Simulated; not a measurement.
Reactions of `ClC1[SiH2]B[SiH2]1`.

Calculated with an electronic-structure code (gas phase, PBE0-D4/def2-TZVP geometries, no zero-point term in ΔE). CCSD(T)/CBS adds triple-zeta CCSD(T) − MP2 to the extrapolated MP2 energy (def2 sets, frozen cores). This one scheme is used for every species, atoms too. Functionals use def2-TZVPP. Open shells (•) are unrestricted, without spin–orbit coupling. Spin–orbit coupling would lower the free atoms: a little for B, C, Cl, Si. One conformer a species, not always the lowest. Close contacts that the SMILES don't draw, and that count in the energies: H···B 1.36 Å in `ClC1[SiH2]B[SiH2]1`.

```json
{"reaction": "`ClC1[SiH2]B[SiH2]1` → B• + C• + Cl• + 6 H• + 2 Si•", "CCSD(T)/CBS(def2) (kJ/mol)": "3520"}
{"reaction": "`ClC1[SiH2]B[SiH2]1` → `ClC1B[SiH2][SiH2]1`", "CCSD(T)/CBS(def2) (kJ/mol)": "-29"}
{"reaction": "`ClC1[SiH2]B[SiH2]1` → `Cl[SiH]1CB[SiH2]1`", "CCSD(T)/CBS(def2) (kJ/mol)": "-193"}
{"reaction": "`ClC1[SiH2]B[SiH2]1` + H₂ → `B1[SiH2]C[SiH2]1` + HCl", "CCSD(T)/CBS(def2) (kJ/mol)": "?"}
{"reaction": "`ClC1[SiH2]B[SiH2]1` → `ClB[SiH]1C[SiH2]1`", "CCSD(T)/CBS(def2) (kJ/mol)": "-119"}
```

(1) Fill in the missing values. (Best estimate.)

Largest T1 diagnostic: 0.015, for `ClB[SiH]1C[SiH2]1`.

Answers

(1) The program gave: `ClC1[SiH2]B[SiH2]1` + H₂ → `B1[SiH2]C[SiH2]1` + HCl: -77.5 kJ/mol.

Wall-clock times of runs on species here (2 to 11 atoms): PBE0-D4/def2-TZVPP single point (7 runs), 0.05 to 5.5 s each; CCSD(T)/def2-TZVPP single point (7 runs), 0.1 s to 8 min each. They ran on 2 to 4 threads of Arm Neoverse V1 or Arm Neoverse V2 (where recorded). Some hosts were shared, and the program was a development build.
